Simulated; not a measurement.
The numbers below are computed, except where a source is named.
Kinetic energies: the exact non-interacting value of the Kohn-Sham orbitals and orbital-free approximations, in hartree. Species: Sn2+ [Kr] 4d10 5s2; Xe [Xe]. Level of theory: non-relativistic Kohn-Sham, r2SCAN, spin-polarised, spherical densities, point nucleus; meta-GGA in the generalised Kohn-Sham scheme (a radial shooting solver on a logarithmic mesh with Libxc functionals). Every spin shell is full or empty, so the densities are truly spherical. Functionals are evaluated on that one density, not self-consistently.

functional         Sn2+       Xe
exact           6022.31  7232.24
Thomas-Fermi     5704.5   6857.7
von Weizsacker   2504.4   2931.7
TF + vW          8208.9   9789.4
APBEK            6030.8   7240.5
revAPBEK         6041.6   7252.9
Perdew 92        5983.3   7184.1
Thakkar          5989.1   7188.9
Pearson          5968.1   7167.4
PG1              6932.2   8289.5
Ernzerhof        5999.5   7202.6

Time and hardware: two timed runs behind this needed 0.29 s of wall time each, on one thread (processor not recorded).
